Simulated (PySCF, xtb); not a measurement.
C3H4BrF, SMILES C(=C\F)(/Br)C.

xtb with GFN2-xTB at its own geometry gives an orbital gap of 4.45 eV and a dipole moment of 1.59 D.

Geometry optimised at PBE0-D3(BJ)/def2-SVP.

Problem. What does PBE/def2-TZVP in PySCF give? (Estimate from the structure and the level; the computed values follow.)

Solution. gap 4.82 eV (levels -5.85 and -1.03 eV), dipole 0.54 D.
